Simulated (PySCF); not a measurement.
These 2 structures share the formula C8H11ClO. Method: PySCF, PBE0-D3(BJ)/def2-SVP geometry optimisation, gas phase. Energies are electronic, without zero-point or thermal terms, for one conformer each. No frequencies were run at this level. Point groups hold within 0.08 Å.

**Question.** Order them by energy at this level, lowest first, and give relative energies in kJ/mol.
A. `[CH3:1][CH:2]([CH3:3])[C:4]1=[CH:5][CH2:6][C:7]([Cl:8])=[CH:9][O:10]1` with C1–C2–C4–C5 118°
B. `[CH2:1]=[CH:2][C@@:3]1([Cl:4])[CH2:5][CH2:6][C@@H:7]2[O:8][C@@H:9]2[CH2:10]1` with C1–C2–C3–Cl4 123°, C2–C3–C5–C6 63°, C3–C5–C6–C7 50°, C5–C6–C7–O8 49°, C6–C7–O8–C9 -111°

**Answer.** A (0.0), B (41.0).

As drawn, the higher has a three-membered ring, which the lower lacks.

```tsv
SMILES	E (Eh)	E rel (kJ/mol)	dipole (D)	point group	A, B, C (MHz)
CC(C)C1=CCC(Cl)=CO1	-845.86012	0.0	1.66	Cs	3070, 550.6, 520.9
C=C[C@@]1(Cl)CC[C@@H]2O[C@@H]2C1	-845.84451	41.0	2.57	C1	1748, 930.3, 836.9
```

Time and hardware: of two timed runs behind this (PBE0-D3(BJ)/def2-SVP geometry optimisation; inputs of 21 atoms), the shorter took 1.8 min of wall time and the longer 5 min, on one thread (processor not recorded).
